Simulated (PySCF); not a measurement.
PySCF input:

```python
from pyscf import gto, scf, dft

mol = gto.M(
    atom='''
    F     0.05224524   -0.11262813   -1.41362780
    H    -0.00015039   -0.21968391   -0.48950320
    F    -0.05488870    0.03424499    1.29652187
    H     0.02394154    0.92513222    1.54345662
    ''',
    basis='def2-tzvpd',
    charge=0,
    spin=0,
    verbose=4,
)

mf = dft.RKS(mol, xc='mn15').density_fit(auxbasis='def2-universal-jkfit')
mf.grids.level = 4
mf.conv_tol = 1e-9
mf.max_cycle = 100
mf.max_memory = 1500
mf.kernel()
if not mf.converged:
    mf = mf.newton()
    mf.kernel(mf.make_rdm1())
mf.analyze()
```

Question: What final total energy does it print?

Answer: -200.82582 Eh (MN15/def2-TZVPD).
